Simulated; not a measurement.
One change: `FC(Cl)O[SiH3]` becomes `FCO[SiH3]`.

PBE0-D4/def2-TZVP geometries, multiplicity 1. Each molecule was computed in one conformer, which needn't be the lowest.

```tsv
property	`FC(Cl)O[SiH3]`
HOMO energy (PBE0/def2-TZVPP) / eV	-8.95
size of the dipole moment (PBE/def2-TZVPP) / D	1.22
size of the dipole moment (B3LYP/def2-TZVPP) / D	1.21
HOMO energy (B3LYP/def2-TZVPP) / eV	-8.69
HOMO energy (ωB97M-V/def2-TZVPP) / eV	-11.25
LUMO energy (B3LYP/def2-TZVPP) / eV	-0.16
```

Q: Give the same properties after the change, and the shifts. (Estimate.)

A: The calculation gave: 
| property | `FCO[SiH3]` | shift |
| --- | --- | --- |
| HOMO energy (PBE0/def2-TZVPP) / eV | -8.83 | 0.12 |
| size of the dipole moment (PBE/def2-TZVPP) / D | 1.22 | 0.00 |
| size of the dipole moment (B3LYP/def2-TZVPP) / D | 1.32 | 0.11 |
| HOMO energy (B3LYP/def2-TZVPP) / eV | -8.62 | 0.07 |
| HOMO energy (ωB97M-V/def2-TZVPP) / eV | -11.20 | 0.05 |
| LUMO energy (B3LYP/def2-TZVPP) / eV | -0.02 | 0.14 |

Dipoles are sizes alone; their direction can turn.

Positive LUMOs are unbound, so they and the gaps depend on the basis.

B3LYP here is the variant with VWN-RPA as its local correlation; programs differ in this.

Wall-clock times of runs on species here (9 atoms): PBE0-D4/def2-TZVPP single point (2 runs), 2.3 to 3.3 s each; PBE0-D4/def2-TZVP vibrational analysis (2 runs), 2 min each. They ran on 2 to 4 threads of AMD EPYC 7B13 or Arm Neoverse V1. The hosts were shared with other jobs. The program was a development build.
